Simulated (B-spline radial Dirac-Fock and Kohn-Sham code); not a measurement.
Ionisation of each subshell: Cm⁴²⁺

System: Cm⁴²⁺, [Kr] 4d10 4f8; nuclear rms radius 5.8153 fm (A = 247).

Level of theory: Dirac-Fock (average of configuration) total-energy differences with a finite nucleus, the Breit interaction including its frequency dependence, and self-energy and vacuum-polarisation corrections; a radial atomic solver. The model has no electron correlation. Energies are counted from the vacuum level.

All terms are in eV, carry their sign (relaxation lowers the binding energy) and add up to the binding energy; ⟨r⟩ is the mean radius of the orbital in the initial state.

```
subshell  −ε (Koopmans)  relaxation    Gaunt  retardation  self-energy  vacuum polarisation  binding energy  ⟨r⟩ (bohr)
       K       130895.6      -83.80  -617.17        59.89      -406.93               108.34        129956.0       0.013
      L1        26404.9      -41.14   -77.82         6.22       -68.64                17.75         26241.3       0.053
      L2        25535.0      -47.10  -130.20        12.06        -7.59                 2.46         25364.7       0.043
      L3        20787.8      -40.36   -81.05        19.71        -6.47                -0.49         20679.1       0.053
      M1         8061.3      -16.04   -16.61         1.40       -16.32                 4.23          8017.9       0.137
      M2         7667.2      -17.50   -27.10         2.08        -2.29                 0.66          7623.0       0.129
      M3         6541.0      -14.50   -16.66         4.19        -1.83                -0.14          6512.1       0.148
      M4         5931.0      -17.66   -12.50         1.26         0.90                -0.17          5902.8       0.127
      M5         5709.4      -16.64    -9.07         1.38         0.35                -0.15          5685.3       0.133
      N1         3248.9       -3.22    -4.86         0.47        -4.78                 1.24          3237.8       0.290
      N2         3067.3       -3.42    -7.65         0.63        -0.65                 0.20          3056.4       0.287
      N3         2738.7       -2.58    -4.58         1.24        -0.53                -0.04          2732.2       0.318
      N4         2451.7       -2.92    -3.14         0.35         0.24                -0.05          2446.2       0.309
      N5         2389.3       -2.64    -2.21         0.40         0.08                -0.04          2384.9       0.318
    N6,7         2028.4       -3.28    -0.67         0.09         0.18                -0.03          2024.7       0.297
```

For the deepest level, K (1s), the Breit terms make up -0.429 % of the binding energy, QED -0.230 % and orbital relaxation -0.064 %.

Spin-orbit splittings: 2p 4685.5 eV, 3p 1110.9 eV, 3d 217.5 eV, 4p 324.2 eV, 4d 61.24 eV.

Going to the tabulated ground configuration of the next ion removes an electron from N6,7 (4f), computed at 2024.7 eV. NIST lists 1980 ± 100 eV as the ionisation energy of this species (theoretical), -44.66 eV from the computed value, within the stated uncertainty.
